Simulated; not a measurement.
The gradient vanishes at this geometry of K(OH) (point group C∞v).

```xyz
3

K     -1.2333    -0.8388    -1.0068
O      0.2857     0.1943     0.2332
H      0.9476     0.6445     0.7736
```
Charge 0, spin multiplicity 1.

**Question.** A frequency calculation with PBE/def2-TZVP, unrestricted follows. What does it show?

**Answer.** Minimum. Vibrational wavenumbers (cm⁻¹): 313, 313, 450, 3787. No other multiplicity that converged ends lower. At this point <S²> = 0.00.
